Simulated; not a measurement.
The numbers below are computed, except where a source is named.
Es, 99 electrons, occupied as [Rn] 5f11 7s2 (the NIST ground configuration).

Level of theory: scalar-relativistic Kohn-Sham, PBE, spin-polarised, spherical densities, finite nucleus; open shells are filled with parallel spins first (spin-orbit coupling, left out, can overturn this in heavy ions); Fermi nuclear charge, rms radius 5.85 fm (estimated from 0.836 A^(1/3) + 0.57 fm); hard spherical wall at 3.5 bohr (a radial shooting solver on a logarithmic mesh with Libxc functionals).

Energy parts (eV):
total: -919553.47
kinetic: 1117676.92
electron-nucleus: -2362552.96
Hartree: 340038.88
exchange-correlation: -14716.31

Orbitals (lengths in bohr, moments of r in powers of bohr):
| orbital | occ. | eigenvalue (eV) | <r> |
|---|---|---|---|
| 1s down | 1 | -138974.0 | 0.01220 |
| 1s up | 1 | -138974.0 | 0.01220 |
| 2s up | 1 | -26734.94 | 0.05115 |
| 2s down | 1 | -26734.93 | 0.05115 |
| 2p up | 3 | -21589.96 | 0.04873 |
| 2p down | 3 | -21589.94 | 0.04873 |
| 3s up | 1 | -6895.677 | 0.1322 |
| 3s down | 1 | -6895.285 | 0.1322 |
| 3p up | 3 | -5491.111 | 0.1382 |
| 3p down | 3 | -5490.693 | 0.1382 |
| 3d up | 5 | -4405.987 | 0.1262 |
| 3d down | 5 | -4405.657 | 0.1262 |
| 4s up | 1 | -1819.556 | 0.2841 |
| 4s down | 1 | -1819.308 | 0.2841 |
| 4p up | 3 | -1362.048 | 0.3093 |
| 4p down | 3 | -1361.845 | 0.3093 |
| 4d up | 5 | -948.7579 | 0.3197 |
| 4d down | 5 | -948.5298 | 0.3197 |
| 4f up | 7 | -528.1724 | 0.3101 |
| 4f down | 7 | -527.8015 | 0.3100 |
| 5s up | 1 | -406.4488 | 0.5784 |
| 5s down | 1 | -405.2724 | 0.5778 |
| 5p up | 3 | -260.4988 | 0.6556 |
| 5p down | 3 | -258.9920 | 0.6549 |
| 5d up | 5 | -120.1032 | 0.7594 |
| 5d down | 5 | -118.3481 | 0.7586 |
| 6s up | 1 | -47.5661 | 1.286 |
| 6s down | 1 | -46.0293 | 1.292 |
| 6p up | 3 | -14.6030 | 1.601 |
| 6p down | 3 | -13.5261 | 1.612 |
| 5f up | 7 | 6.2537 | 1.132 |
| 5f down | 4 | 7.9200 | 1.145 |
| 6d up | 0 | 14.4727 | 1.996 |
| 6d down | 0 | 15.0772 | 2.006 |
| 7s up | 1 | 18.7241 | 2.201 |
| 7s down | 1 | 19.2241 | 2.202 |
| 7p up | 0 | 36.8509 | 2.181 |
| 7p down | 0 | 37.4507 | 2.177 |
| 6f up | 0 | 44.0070 | 2.163 |
| 6f down | 0 | 44.5210 | 2.157 |

The highest occupied level is 7s down at 19.224 eV. The configuration is held as typed, so some empty levels lie below it. Spin moment in Bohr magnetons: 3. The pressure on the wall is 445 GPa. The density falls to 0.001 e/bohr^3 at r = 3.33 bohr. The electron density at the nucleus is 1.256e+07 e/bohr^3 (large components only). The spin density at the nucleus is -13.30 e/bohr^3 (1s 0.02, 2s -1.87, 3s -13.69, 4s 12.98, 5s -45.65, 6s 39.49, 7s -4.58). Summed over all electrons, <r^2> = 62.75 bohr^2, which gives a Langevin (diamagnetic) susceptibility term of -49.7 x 10^-6 cm^3/mol.

Time and hardware: the run behind this took 0.42 s of wall time on one thread (processor not recorded).
